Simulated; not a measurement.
Reactions of C$_{2}$H$_{9}$GeN (`C[CH2][GeH2][NH2]`).

Gas-phase electronic energies from the program, PBE0-D4/def2-TZVP geometries. CCSD(T)/CBS is the MP2 limit (def2-TZVPP, def2-QZVPP) plus CCSD(T) − MP2 in def2-TZVPP, frozen cores. This one scheme is used for every species. def2 core potentials past Kr. For Br, Ge, In outer-core shells are correlated without core-valence functions, which leaves a few kJ/mol of doubt a bond. Scalar relativity is left out up to krypton. Each species was taken in one conformer, which may not be the lowest.

(1) Order these by ΔE at CCSD(T)/CBS, lowest first. (Best estimate.)
A. `C[CH2][GeH2][NH2]` + HCl → `C[CH2][GeH2][Cl]` + NH₃
B. `C[CH2][GeH2][NH2]` + SiH₄ → `C[CH2][GeH2][SiH3]` + NH₃
C. `C[CH2][GeH2][NH2]` + `[NH2][In]([Cl])[Br]` → `C[CH2][GeH2][Cl]` + `[NH2][In]([NH2])[Br]`
D. `C[CH2][GeH2][NH2]` + CH₃NH₂ → `C[NH][GeH2][NH2]` + `CC`
E. `C[CH2][GeH2][NH2]` → `C[N](C)[GeH3]`

Largest T1 diagnostic: 0.012, for `[NH2][In]([NH2])[Br]`.

Results:

(1) A (-19.5 kcal/mol), D (-6.9 kcal/mol), B (-4.1 kcal/mol), C (+5.4 kcal/mol), E (+22.3 kcal/mol).

Wall-clock times of runs on species here: PBE0-D4/def2-TZVP vibrational analysis (11 runs), 1.5 s to 3.6 min each. They ran on 2 to 4 threads of various AMD EPYC, Arm Neoverse and Intel Xeon processors (where recorded). Some shared hosts; development build.
